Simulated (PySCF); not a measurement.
**From a computed spectrum to the compound**

A species of 11 atoms with charge 2 has these harmonic modes (PBE0, small Gaussian bases with core potentials, PySCF 2.14.0):

```json
{"cm⁻¹": "272", "km/mol": "0.9", "symmetry": "e1"}
{"cm⁻¹": "272", "km/mol": "0.9", "symmetry": "e1"}
{"cm⁻¹": "329", "km/mol": "4.0", "symmetry": "a1"}
{"cm⁻¹": "571", "km/mol": "0.0", "symmetry": "e2"}
{"cm⁻¹": "571", "km/mol": "0.0", "symmetry": "e2"}
{"cm⁻¹": "843", "km/mol": "0.0", "symmetry": "e2"}
{"cm⁻¹": "843", "km/mol": "0.0", "symmetry": "e2"}
{"cm⁻¹": "870", "km/mol": "123.0", "symmetry": "a1"}
{"cm⁻¹": "895", "km/mol": "6.2", "symmetry": "e1"}
{"cm⁻¹": "895", "km/mol": "6.2", "symmetry": "e1"}
{"cm⁻¹": "958", "km/mol": "0.0", "symmetry": "e2"}
{"cm⁻¹": "958", "km/mol": "0.0", "symmetry": "e2"}
{"cm⁻¹": "1035", "km/mol": "18.8", "symmetry": "e1"}
{"cm⁻¹": "1035", "km/mol": "18.8", "symmetry": "e1"}
{"cm⁻¹": "1082", "km/mol": "0.0", "symmetry": "e2"}
{"cm⁻¹": "1082", "km/mol": "0.0", "symmetry": "e2"}
{"cm⁻¹": "1154", "km/mol": "5.9", "symmetry": "a1"}
{"cm⁻¹": "1273", "km/mol": "0.0", "symmetry": "a2"}
{"cm⁻¹": "1428", "km/mol": "0.0", "symmetry": "e2"}
{"cm⁻¹": "1428", "km/mol": "0.0", "symmetry": "e2"}
{"cm⁻¹": "1474", "km/mol": "23.9", "symmetry": "e1"}
{"cm⁻¹": "1474", "km/mol": "23.9", "symmetry": "e1"}
{"cm⁻¹": "3214", "km/mol": "0.0", "symmetry": "e2"}
{"cm⁻¹": "3214", "km/mol": "0.0", "symmetry": "e2"}
{"cm⁻¹": "3224", "km/mol": "85.2", "symmetry": "e1"}
{"cm⁻¹": "3224", "km/mol": "85.2", "symmetry": "e1"}
{"cm⁻¹": "3234", "km/mol": "10.9", "symmetry": "a1"}
```

Question: Which species is it, and in which structure?

Answer: [Pm(Cp)]2+ (singlet in the valence; each metal's 4f electrons, 4 of them, lie in its core potential, out of spins and levels):
```xyz
11

Pm    0.0000    0.0000   -0.7063
C     1.2098    0.0000    1.5700
C     0.3739    1.1506    1.5700
C    -0.9788    0.7111    1.5700
C    -0.9788   -0.7111    1.5700
C     0.3739   -1.1506    1.5700
H     2.3040    0.0000    1.6191
H     0.7120    2.1913    1.6191
H    -1.8640    1.3543    1.6191
H    -1.8640   -1.3543    1.6191
H     0.7120   -2.1913    1.6191
```
Ideal gas at 298.15 K and 1 bar: S = 319.8 J/(mol K), Cp = 87.1 J/(mol K), H − H(0 K) = 15.7 kJ/mol (rigid rotor, harmonic modes, spin degeneracy alone, that of the 4f electrons in the core included). An lcecp potential fixes the number of 4f electrons, so in runs with it no electron can move into or out of that shell.
 The answer isn't unique; the calculation gave this one.

The PySCF run behind this (11 atoms in its input) took 90 s (wall time) on 2 threads of Arm Neoverse V1. The host was shared, so the time is rough.
